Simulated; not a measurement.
Values are calculated unless marked as measured or tabulated.
Question: The darmstadtium ion Ds102+, 8 electrons, occupied as [He] 2s2 2p4 (the NIST ground configuration). Level of theory: Dirac Kohn-Sham, BLYP, spin-unpolarised, spherical densities, finite nucleus; open shells fill j = l - 1/2 first; Fermi nuclear charge, rms radius 6.05 fm (estimated from 0.836 A^(1/3) + 0.57 fm) (a radial shooting solver on a logarithmic mesh with Libxc functionals). Some entries of the table are withheld. Estimate them.

| orbital | occ. | eigenvalue (eV) | <1/r> (bohr^-1) | r(max) (bohr) |
|---|---|---|---|---|
| 1s1/2 | 2 | -195839.4 | 177.8 | (1) |
| 2s1/2 | 2 | (2) | 48.25 | (3) |
| 2p1/2 | 2 | -48559.53 | 48.73 | 0.02333 |
| 2p3/2 | 2 | -38315.58 | 28.81 | 0.03466 |
| 3s1/2 | 0 | -20170.30 | 18.42 | 0.09771 |
| 3p1/2 | 0 | (4) | 18.53 | 0.08816 |
| 3p3/2 | 0 | (5) | 12.78 | 0.1078 |
| 3d3/2 | 0 | (6) | 12.73 | (7) |
| 3d5/2 | 0 | (8) | 11.82 | (9) |

Answer: 
(1) 1s1/2 r(max) (bohr): 0.005539
(2) 2s1/2 eigenvalue (eV): -49184.75
(3) 2s1/2 r(max) (bohr): 0.03551
(4) 3p1/2 eigenvalue (eV): -19953.17
(5) 3p3/2 eigenvalue (eV): -17043.79
(6) 3d3/2 eigenvalue (eV): -16797.11
(7) 3d3/2 r(max) (bohr): 0.07939
(8) 3d5/2 eigenvalue (eV): -16218.39
(9) 3d5/2 r(max) (bohr): 0.08429

Timing: the run behind this took 0.04 s on one thread (processor not recorded).
